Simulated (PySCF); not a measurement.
Molecule: SMILES C#CC1C[SiH2]C1, C5H8Si.

Bonds (- single, = double, # triple, : aromatic): C1#C2 1.212 Å, C2-C3 1.455 Å, C3-C4 1.561 Å, C4-Si5 1.897 Å, Si5-C6 1.897 Å, C6-C3 1.561 Å. C1 carries H7; C3 carries H8; C4 carries H9, H10; Si5 carries H11, H12; C6 carries H13, H14. H10, H12, H13 are cis to C2 on the ring; H9, H11, H14 are trans to C2 on the ring.

Spin–spin couplings on one PBE0-D3(BJ)/def2-SVP geometry, PySCF 2.14.0 with density-fitted response routines, gas phase, non-relativistic, equivalent pairs averaged (spin–dipole term only in couplings to heteroatoms); isotopes 13C, 1H, 29Si; basis pcJ-1.

How do the couplings (Hz) change with the functional? Times are CPU seconds on 1 thread of an Arm Neoverse V2, shared host.

Answers


```tsv
functional	functions	1J(C1,H7)	1J(Si5,H12)	1J(Si5,H11)	1J(C1,C2)	1J(C4,H9)	1J(C4,H10)	1J(C3,H8)	core-s
LDA	246	216.4	-179.7	-171.7	171.3	117.0	106.0	105.0	21
PBE	246	250.7	-195.3	-187.9	182.3	137.6	124.9	127.2	30
KT2	246	276.1	-223.5	-214.4	165.4	146.7	131.9	134.9	30
B3LYP	246	271.5	-216.9	-208.9	194.6	149.5	136.1	138.9	32
PBE0	246	257.2	-203.8	-196.0	188.9	141.7	128.5	132.3	40
B97-2	246	247.0	-214.0	-206.5	188.7	135.4	122.5	124.8	40
BHandHLYP	246	288.8	-229.5	-220.8	210.1	159.6	145.4	150.8	45
CAM-B3LYP	246	267.1	-213.7	-205.3	193.6	146.7	133.3	136.5	57
``` Left out for a near triplet instability: HF/pcJ-1.
